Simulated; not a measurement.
Neutral indium, 49 electrons, occupied as [Kr] 4d10 5s2 5p1.

All-electron calculation, Dirac Kohn-Sham, BLYP, spin-unpolarised, spherical densities, point nucleus; open shells fill j = l - 1/2 first. Program: a radial shooting solver on a logarithmic mesh with Libxc functionals.

Energy parts (eV):
| part | energy |
|---|---|
| total | -160107.360 |
| kinetic | 168248.848 |
| electron-nucleus | -388537.285 |
| Hartree | 64549.566 |
| exchange-correlation | -4368.488 |

Orbitals (lengths in bohr, moments of r in powers of bohr; r(max) is where P^2 peaks):
orbital	occ.	eigenvalue (eV)	<r^4>	r(max)	small-component weight
1s1/2	2	-27740.94	3.717e-06	0.01921	3.23e-02
2s1/2	2	-4152.211	0.0006500	0.1087	6.82e-03
2p1/2	2	-3872.457	0.0004203	0.08382	6.84e-03
2p3/2	4	-3661.472	0.0004908	0.08826	6.54e-03
3s1/2	2	-787.4325	0.02955	0.3157	1.95e-03
3p1/2	2	-674.5478	0.02886	0.3020	1.90e-03
3p3/2	4	-636.4479	0.03262	0.3122	1.82e-03
3d3/2	4	-436.6973	0.02839	0.2564	1.70e-03
3d5/2	6	-428.8900	0.02951	0.2593	1.68e-03
4s1/2	2	-119.1717	0.9933	0.7697	5.17e-04
4p1/2	2	-82.2909	1.353	0.7989	4.57e-04
4p3/2	4	-75.6097	1.552	0.8237	4.32e-04
4d3/2	4	-18.7590	5.423	0.9250	2.82e-04
4d5/2	6	-17.8981	5.798	0.9352	2.75e-04
5s1/2	2	-8.0415	103.4	2.153	5.79e-05
5p1/2	1	-2.5849	482.3	2.770	2.86e-05
5p3/2	0	-2.2894	600.0	2.912	2.55e-05

The highest occupied level is 5p1/2 at -2.585 eV. The density falls to 0.001 e/bohr^3 at r = 4.62 bohr. For comparison, the ionisation energy in NIST's Atomic Spectra Database is 5.786 eV (measured). In exact Kohn-Sham theory the highest level is minus the ionisation energy, but local and semilocal functionals leave it too shallow, through self-interaction and a potential that decays too fast; potentials with the right tail come closer. Summed over all electrons, <r^2> = 58.48 bohr^2, which gives a Langevin (diamagnetic) susceptibility term of -46.3 x 10^-6 cm^3/mol.

Beside tabulated values, note that spin-unpolarised runs miss the spin-polarisation part of the exchange energy of open shells.

Cost: the calculation behind this needed 0.15 s on one thread (processor not recorded).
